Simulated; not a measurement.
Reaction (cleavage of the Zn–Si bond): `[BH2][Zn][SiH3]` + NH₃ → `[BH2][Zn][NH2]` + SiH₄

Program: an electronic-structure code. Geometries: PBE0-D4/def2-TZVP. ΔE: electronic, gas phase. CCSD(T)/CBS adds triple-zeta CCSD(T) − MP2 to the extrapolated MP2 energy (def2 sets, frozen cores). This one scheme is used for every species. DFT in def2-TZVPP. Scalar relativity is left out up to krypton. Each species was taken in one conformer, which may not be the lowest.

CCSD(T)/CBS gives -1.7 kcal/mol.

Another level gave -0.6 kcal/mol. Which?
A. SCS-MP2/def2-TZVPP
B. CCSD/def2-TZVPP
C. PBE0/def2-TZVPP
D. r2SCAN0-D4/def2-TZVPP

D. r2SCAN0-D4 -0.6, CCSD/def2-TZVPP -1.8, PBE0 1.1, SCS-MP2/def2-TZVPP -4.3 kcal/mol.

Largest T1 diagnostic among the species: 0.016.

In def2-TZVPP, CCSD(T) changes the Hartree–Fock value by −1.0 kcal/mol (the triples alone add −0.2 kcal/mol) and MP2 by −3.4 kcal/mol. From PBE to PBE0 (25 % exact exchange), in def2-TZVPP and without D4, ΔE moves by +1.2 kcal/mol. At CCSD(T), def2-SVP lies +3.4 kcal/mol from the extrapolated value and def2-TZVPP −0.3 kcal/mol.

Wall times of runs on species here (4 to 8 atoms): CCSD(T)/def2-SVP single point (2 runs), 0.15 to 0.51 s each; PBE0-D4/def2-TZVP vibrational analysis (4 runs), 7.5 s to 1.9 min each. They ran on 2 threads of AMD EPYC 7R13 or Arm Neoverse V1 (where recorded). Some hosts were shared, so the times are rough. The program was a development build.
